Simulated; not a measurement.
Consider the redistribution: `[CH3][Zn][CH2]Cl` + `C[O][GeH]([NH2])[Cl]` → `Cl[CH2][ZnH]` + `C[O][Ge]([CH3])([NH2])[Cl]`.

Calculated with an electronic-structure code (gas phase, PBE0-D4/def2-TZVP geometries, no zero-point term in ΔE). CCSD(T)/CBS is the MP2 limit (def2-TZVPP, def2-QZVPP) plus CCSD(T) − MP2 in def2-TZVPP, frozen cores. DFT in def2-TZVPP. For Ge outer-core shells are correlated without core-valence functions, which leaves a few kJ/mol of doubt a bond. Scalar relativity is left out up to krypton. Each species was taken in one conformer, which may not be the lowest.

| level | ΔE (kcal/mol) |
| --- | --- |
| ωB97X-V | -5.5 |
| r2SCAN | -4.9 |
| SCS-MP2/def2-QZVPP | -4.7 |
| MP2/CBS(def2) | -4.4 |

(1) What does CCSD(T)/CBS give? (Estimate.)

Largest T1 diagnostic among the species: 0.014.

Results:

(1) The program gave: -4.9 kcal/mol. The listed levels differ from it by -0.6, 0.0, 0.2, 0.5 kcal/mol.

The D4 term adds −1.8 kcal/mol with B3LYP and −1.0 kcal/mol with PBE0; it sums over pairs of atoms, weighted by their polarisabilities, and B3LYP, whose exchange is more repulsive, gets the larger term. From PBE to PBE0 (25 % exact exchange), in def2-TZVPP and without D4, ΔE moves by −0.7 kcal/mol.

B3LYP here is the variant with VWN-RPA as its local correlation; programs differ in this.

Wall-clock times of runs on species here (6 to 14 atoms): PBE0-D4/def2-TZVPP single point (4 runs), 2.5 to 13 s each on 2 to 4 threads, plus one NVIDIA H100 GPU for one of the runs; PBE0-D4/def2-TZVP vibrational analysis, 59 s on 2 threads. They ran on various AMD EPYC and Arm Neoverse processors. The hosts and some GPUs were shared with other jobs. The program was a development build.
